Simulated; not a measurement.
Results of a calculation; reference values are marked as such.
Problem. Coulomb parameter of the 5f shell of the curium ion Cm3+ in the model configuration [Rn] 5f5.5 6d1.5, as a second difference U = [E(n + 1) + E(n - 1) - 2 E(n)] / (1)^2 with all orbitals relaxed. "Bare": the charge of the atom changes with n. "Screened": the 6d shell takes up the change at fixed total charge, which measures U(5f,5f) + U(6d,6d) - 2 U(5f,6d). Level of theory: scalar-relativistic Kohn-Sham, PBE, spin-unpolarised, spherical densities, finite nucleus; Fermi nuclear charge, rms radius 5.8153 fm (a radial shooting solver on a logarithmic mesh with Libxc functionals). Estimate both.

Solution. U(bare) = 15.197 eV, U(screened by 6d) = 2.872 eV, against the Slater integral F0(5f,5f) = 21.641 eV with frozen orbitals.

Cost: 5 timed runs behind this took 0.13 to 0.14 s of wall time each (median 0.13 s), on one thread (processor not recorded).
